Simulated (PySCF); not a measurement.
C₄H₈F₂Se.
Atom-mapped SMILES: `[CH3:1][Se:2][C@H:3]([CH3:4])[CH:5]([F:6])[F:7]` (hydrogens: H8, H9, H10 on C1; H11 on C3; H12, H13, H14 on C4; H15 on C5)

The closed-shell SCF was solved with PySCF and density fitting under several settings on one GFN2-xTB geometry (grid level 2 and gas phase unless stated).

```json
{"settings": "wB97X-D/def2-SVPD", "basis functions": "231", "SCF cycles": "12", "E (Eh)": "-2757.8960", "HOMO (eV)": "-8.18", "LUMO (eV)": "1.42", "dipole (D)": "2.64"}
{"settings": "LC-wPBE/cc-pVDZ, IEF-PCM acetonitrile, fitting basis def2-universal-jkfit", "basis functions": "151", "SCF cycles": "11", "E (Eh)": "-2757.9340", "HOMO (eV)": "-8.88", "LUMO (eV)": "2.82", "dipole (D)": "2.98"}
{"settings": "WP04/pcSseg-1", "basis functions": "183", "SCF cycles": "12", "E (Eh)": "-2777.8614", "HOMO (eV)": "-7.38", "LUMO (eV)": "-1.92", "dipole (D)": "2.65"}
{"settings": "B3LYP/pcSseg-0, grid level 1, damping 0.2 at the start, DIIS from the seventh cycle", "basis functions": "95", "SCF cycles": "14", "E (Eh)": "-2755.0084", "HOMO (eV)": "-6.05", "LUMO (eV)": "0.16", "dipole (D)": "2.60"}
```

Estimate the rows for these settings: (1) BP86/pcSseg-1, fitting basis def2-universal-jkfit; (2) BHandHLYP/pcseg-1, energy threshold 1e-07 Eh.

| settings | basis functions | SCF cycles | E (Eh) | HOMO (eV) | LUMO (eV) | dipole (D) |
| --- | --- | --- | --- | --- | --- | --- |
| BP86/pcSseg-1, fitting basis def2-universal-jkfit | 183 | 14 | -2758.4737 | -5.20 | -0.90 | 2.38 |
| BHandHLYP/pcseg-1, energy threshold 1e-07 Eh | 151 | 8 | -2757.9223 | -7.37 | 1.11 | 2.71 |

Over all rows, what range does the HOMO–LUMO gap span?

From 4.30 eV (BP86/pcSseg-1, fitting basis def2-universal-jkfit) to 11.70 eV (LC-wPBE/cc-pVDZ, IEF-PCM acetonitrile, fitting basis def2-universal-jkfit). The functional of the narrowest has no exact exchange, that of the widest range-separated exact exchange.

And the dipole moment?

From 2.38 D (BP86/pcSseg-1, fitting basis def2-universal-jkfit) to 2.98 D (LC-wPBE/cc-pVDZ, IEF-PCM acetonitrile, fitting basis def2-universal-jkfit); the largest is 1.25 times the smallest, and the median is 2.65 D.

wB97X-D ran without the empirical dispersion term, which would shift the total energy alone. Cycle counts include a coarse-grid stage where the run had one. WP04 was designed for NMR shieldings or shifts; total energies of different functionals aren't comparable. The species at its GFN2-xTB geometry (one conformer only).

The values belong to the conformer `[CH3:1][Se:2][C@H:3]([CH3:4])[CH:5]([F:6])[F:7]`: C1–Se2–C3–C4 -84°, Se2–C3–C5–F6 -61°.

Wall-clock times with 15 atoms in the input: B3LYP/pcSseg-0 NMR shielding, 7.2 s; BHandHLYP/pcseg-1 NMR shielding, 18 s; WP04/pcSseg-1 NMR shielding, 24 s; LC-wPBE/cc-pVDZ NMR shielding, 26 s; BP86/pcSseg-1 NMR shielding, 37 s; TDDFT wB97X-D/def2-SVPD, 55 s. They ran on one thread of AMD EPYC 7B13 or Arm Neoverse V2. The times give a sense of scale, and aren't a controlled comparison. The hosts were shared with other jobs, which can slow a run.
